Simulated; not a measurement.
Ligand exchange: C2H4FI + BH(CH3)I → C2H3FI2 + BH2(CH3)

Species: C2H4FI `CC(F)I`, singlet; BH(CH3)I, singlet; C2H3FI2 `FC(I)CI`, singlet; BH2(CH3), singlet. The partners trade H for I: C–H and B–I bonds give way to C–I and B–H.

Shapes, held fixed at every level: PBE0-D4/def2-TZVP. Flexible molecules stand in one conformer, not always the lowest. Programs: an electronic-structure code. The zero-point and thermal change to 298 K, harmonic and unscaled (PBE0-D4/def2-TZVP), is -6.6 kJ/mol.

| level | kind | ΔH(298 K) (kJ/mol) | less CCSD(T)/def2-TZVPP | core time (sum over the molecules) |
| --- | --- | --- | --- | --- |
| HF/def2-SVP | Hartree–Fock | +136.2 | +11.7 | – |
| PBE-D4/def2-TZVPP | GGA | +125.7 | +1.2 | 24 s |
| r2SCAN-D4/def2-TZVPP | meta-GGA | +129.0 | +4.5 | 44 s |
| BHLYP-D4/def2-TZVPP | global hybrid | +123.1 | -1.4 | 36 s |
| PBE0-D4/def2-TZVPP | global hybrid | +128.3 | +3.8 | 27 s |
| wB97M-V/def2-TZVPP | range-separated hybrid | +124.4 | -0.1 | 1.7 min |
| CCSD/def2-TZVPP | coupled cluster or CI | +125.1 | +0.6 | – |
| CCSD(T)/def2-TZVPP | coupled cluster or CI | +124.5 | 0.0 | 33 min |

The highest level, CCSD(T)/def2-TZVPP, gives ΔH(298 K) = +124.5 kJ/mol; the levels span +123.1 to +136.2. The column of differences is taken from that level and isn't an error. No measured value is set beside it here. For atoms past krypton def2 sets carry core potentials with scalar relativity. Outer-core shells of I are correlated, in sets that cover them unevenly. Core time is wall time times threads, on shared x86 and Arm servers, and rough.

Timing: 32 timed runs behind this (inputs of 7 to 8 atoms) took 0.81 s to 6.3 min of wall time each (median 4.9 s), on 2 to 4 threads (processor not recorded). Among them: PBE-D4/def2-TZVPP single point (4 runs), 1.5 to 3.1 s each; BHLYP-D4/def2-TZVPP single point (4 runs), 1.4 to 4.9 s each; wB97M-V/def2-TZVPP single point (4 runs), 3.8 to 15 s each; CCSD(T)/def2-TZVPP single point (4 runs), 7 s to 6.3 min each. The times give a sense of scale, and aren't a controlled comparison. The program was a development build.
